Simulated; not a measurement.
Q: All-electron atom: Mc in [Rn] 5f14 6d9.5 7s2 7p3.5 (fractional occupations, a model configuration). Calculated with a radial shooting solver on a logarithmic mesh with Libxc functionals: scalar-relativistic Kohn-Sham, SOGGA, spin-polarised, spherical densities, finite nucleus; open shells are filled with parallel spins first (spin-orbit coupling, left out, can overturn this in heavy ions); Fermi nuclear charge, rms radius 6.1 fm (estimated from 0.836 A^(1/3) + 0.57 fm). Some entries of the table are withheld. Estimate them.

orbital  occ.  eigenvalue (hartree)  <r^2> (bohr^2)
1s up       1             -7599.400       0.0001276
1s down     1             -7599.399       0.0001276
2s up       1             -1568.562        0.001847
2s down     1             -1568.560        0.001847
2p up       3             -1154.577        0.001989
2p down     3             -1154.576        0.001989
3s up       1             -423.4243         0.01210
3s down     1             -423.4234         0.01210
3p up       3             -313.4304         0.01491
3p down     3             -313.4295         0.01491
3d up       5             -250.3920         0.01282
3d down     5             -250.3909         0.01282
4s up       1             -122.8212         0.05400
4s down     1             -122.8198         0.05400
4p up       3             -87.27936         0.06978
4p down     3             -87.27803         0.06978
4d up       5             -63.33371         0.07541
4d down     5             -63.33223         0.07541
4f up       7             -41.60886         0.06766
4f down     7             -41.60743         0.06766
5s up       1             -32.93252          0.2060
5s down     1             -32.92966          0.2060
5p up       3             -21.00872          0.2809
5p down     3             -21.00607          0.2809
5d up       5             -12.19136          0.3578
5d down     5             -12.18842          0.3577
6s up       1              -6.56549          0.8253
6s down     1              -6.55701          0.8247
5f up       7              -4.19042          0.4972
5f down     7              -4.18604          0.4968
6p up       3              -3.23160           1.292
6p down     3              -3.21911           1.289
6d up       5                   (1)           2.439
6d down   4.5                   (2)           2.393
7s up       1              -0.73065           4.667
7s down     1              -0.68867           4.561
7p up       3              -0.19091             (3)
7p down   0.5              -0.13463             (4)

A: 
(1) 6d up eigenvalue (hartree): -0.86296
(2) 6d down eigenvalue (hartree): -0.84078
(3) 7p up <r^2> (bohr^2): 11.21
(4) 7p down <r^2> (bohr^2): 12.04

The calculation behind this needed 0.43 s on one thread (processor not recorded).
